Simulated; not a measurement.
Series: bis(dithiolene) complexes. Isolated molecules, 0 K electronic values unless said otherwise. Each species was relaxed from one start; no search for lower structures was made at this level. Multiplicities of some members were assumed. In the def2 sets, heavy atoms carry core potentials.

The HOMO from two functionals at the same geometries (r2SCAN-D4/def2-SVP), both: PBE-D3(BJ)/def2-SVPD and r2SCAN-D4/def2-SVPD.

```json
[
 {"species": "[Au(mnt)2]-", "PBE-D3(BJ)/def2-SVPD (eV)": "-2.65", "r2SCAN-D4/def2-SVPD (eV)": "-2.87"},
 {"species": "[Pt(mnt)2]", "PBE-D3(BJ)/def2-SVPD (eV)": "-7.25", "r2SCAN-D4/def2-SVPD (eV)": "-7.46"},
 {"species": "[Ni(edt)2]", "PBE-D3(BJ)/def2-SVPD (eV)": "-5.78", "r2SCAN-D4/def2-SVPD (eV)": "-5.93"},
 {"species": "[Au(edt)2]-", "PBE-D3(BJ)/def2-SVPD (eV)": "-0.54", "r2SCAN-D4/def2-SVPD (eV)": "-0.70"}
]
```

Over these rows, drawn at random from the members with no instability flagged (it was tested for open shells, ions and some series alone), PBE minus r2SCAN-D4: mean +0.19 eV, from +0.15 eV to +0.22 eV.
